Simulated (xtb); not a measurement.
Cl₃Y, charge -1, doublet, geometry from GFN2-xTB (such geometries of metal compounds can be far from the true shape) (the multiplicity is a formal guess).

xtb was given this input:
```
$ xtb mol.xyz --gfn 2 --chrg -1 --uhf 1 --json

# file mol.xyz
4

Y      0.16987209     0.45252725     0.28581914
Cl     1.94848068    -0.73084871    -0.84458394
Cl    -0.90181555    -1.23380179     1.64575232
Cl    -1.43637169     0.92649976    -1.45687110
```

**Question.** Predict the total energy from GFN2-xTB (xtb).

**Answer.** -15.333856 Ha

**Question.** What partial charges in atom order does GFN2-xTB give?

**Answer.** Y1 0.27, Cl2 -0.42, Cl3 -0.42, Cl4 -0.42
